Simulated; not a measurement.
**Question.** Predict a relaxed structure of trans-PtMe(PMe3)2Cl (C7H21ClP2Pt), charge 0, singlet, at PBE0-D4/def2-SVP.

**Answer.** 
Cartesian coordinates in Å:
```
Pt 0.003 -0.015 -0.021
C -1.002 -0.986 -1.522
H -0.724 -0.653 -2.534
H -2.091 -0.829 -1.417
H -0.820 -2.075 -1.483
P -0.932 -1.346 1.605
C -2.078 -2.688 1.132
C 0.336 -2.178 2.616
C -1.875 -0.356 2.813
H -2.459 -3.209 2.024
H -1.555 -3.408 0.487
H -2.921 -2.270 0.564
H 0.897 -2.885 1.989
H 1.026 -1.396 2.967
H -0.112 -2.711 3.469
H -1.202 0.440 3.164
H -2.737 0.107 2.312
H -2.222 -0.971 3.658
Cl 1.166 1.130 1.816
P 1.079 1.475 -1.407
C 2.891 1.380 -1.217
C 0.822 1.412 -3.216
C 0.683 3.200 -0.967
H 3.399 2.176 -1.783
H 3.243 0.397 -1.561
H 3.103 1.473 -0.142
H 1.134 0.430 -3.601
H -0.244 1.549 -3.444
H 1.406 2.200 -3.716
H -0.384 3.388 -1.153
H 0.877 3.305 0.111
H 1.293 3.914 -1.542
```
The metal has 4 neighbours: C 2.05 Å, P 2.30 Å, Cl 2.46 Å, P 2.30 Å. This is one stationary point.

In the def2 sets Pt takes a core potential; there is no spin–orbit coupling.

The PBE0-D4/def2-SVP relaxation behind this (32 atoms in its input) took 61 s on 6 threads of Intel Xeon at 2.7 GHz. Launch command: `dft run in.yaml --threads 6 --pin off --events-out ev --progress --plain --max-ram 7833MiB`. The host was shared, so the time is rough. The program was a development build.
